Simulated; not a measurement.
Input for the program:
Input:
```yaml
crystal:
  periodic: [false, false, false]
  atoms:
    - {symbol: Br, position_ang: [-0.00000000, -0.00000000, -0.03893503]}
    - {symbol: H, position_ang: [0.00000000, 0.00000000, 1.36272591]}
basis:
  gaussian:
    orbitals: def2-TZVP
hamiltonian:
  xc: b3lyp
total_charge: 1
magnetization: {spin_polarized: false, initial_magnetization: 3}
```

Problem. The input sets HBr⁺ to a restricted open-shell quartet, an excited state (the ground state is a doublet). Estimate the total energy that B3LYP/def2-TZVP returns for it.

Solution. -2574.080244 Ha

Problem. Estimate the number of basis functions that B3LYP/def2-TZVP returns for this input.

Solution. 54
